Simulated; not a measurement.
Reactions of C$_{3}$H$_{9}$FSi (`CC[SiH](C)F`).

Isolated molecules relaxed with PBE0-D4/def2-TZVP; ΔE leaves out vibrations. CBS: MP2 limit from def2 TZ/QZ plus the TZ coupled-cluster correction, frozen cores. This one scheme is used for every species. DFT in def2-TZVPP. def2 core potentials past Kr. For Ge, Hf, Se outer-core shells are correlated without core-valence functions, which leaves a few kJ/mol of doubt a bond. Scalar relativity is left out up to krypton. Each species was taken in one conformer, which may not be the lowest. Close contacts that the SMILES don't draw, and that count in the energies: H···Hf 2.67 Å in `CC[Se][Hf]([Cl])([Cl])[Cl]`.

```
                                                                               reaction  PBE0-D4 (kcal/mol)  CCSD(T)/CBS(def2) (kcal/mol)
                                              `CC[SiH](C)F` + H₂O → `C[SiH](F)CO` + CH₄                13.5                          15.0
                                      `CC[SiH](C)F` + `N=C=O` → `C[SiH](F)N=C=O` + `CC`               -25.4                         -26.4
                                          `CC[SiH](C)F` + CH₃NH₂ → `CN[SiH](C)F` + `CC`               -17.3                         -18.1
`CC[SiH](C)F` + `[Cl][Hf]([Cl])([Cl])[SeH]` → `CC[Se][Hf]([Cl])([Cl])[Cl]` + `C[SiH2]F`                 9.8                           8.5
                `CC[SiH](C)F` + `C#[C][GeH2][CH3]` → `[CH3][GeH2][C]#C[SiH](C)F` + `CC`               -11.2                         -11.3
                                 `CC[SiH](C)F` + `[SiH3]SS` → `CCSS[SiH3]` + `C[SiH2]F`                 6.6                           6.3
            `CC[SiH](C)F` + `C[O][GeH]([OH])[OH]` → `C[O][GeH]([OH])[O]C` + `CC[SiH2]F`                25.7                          25.6
                                   `CC[SiH](C)F` + `CO[Si]O` → `CO[Si]OC` + `CC[SiH2]F`                28.1                          28.7
                   `CC[SiH](C)F` + `[CH3][AlH][OH]` → `CC[SiH](O)F` + `[CH3][AlH][CH3]`                 9.2                           9.5
```

Largest T1 diagnostic: 0.018, for `N=C=O`.

Wall-clock times of runs on species here (3 to 16 atoms): PBE0-D4/def2-TZVPP single point (24 runs), 0.2 to 12 s each on 2 to 4 threads, plus one NVIDIA H100 GPU for 3 of the runs; PBE0-D4/def2-TZVP vibrational analysis (22 runs), 0.8 s to 9.5 min each on 2 to 4 threads, plus one NVIDIA H100 GPU for 3 of the runs. They ran on various AMD EPYC, Arm Neoverse and Intel Xeon processors (where recorded). Some hosts and some GPUs were shared, so the times are rough. The program was a development build.
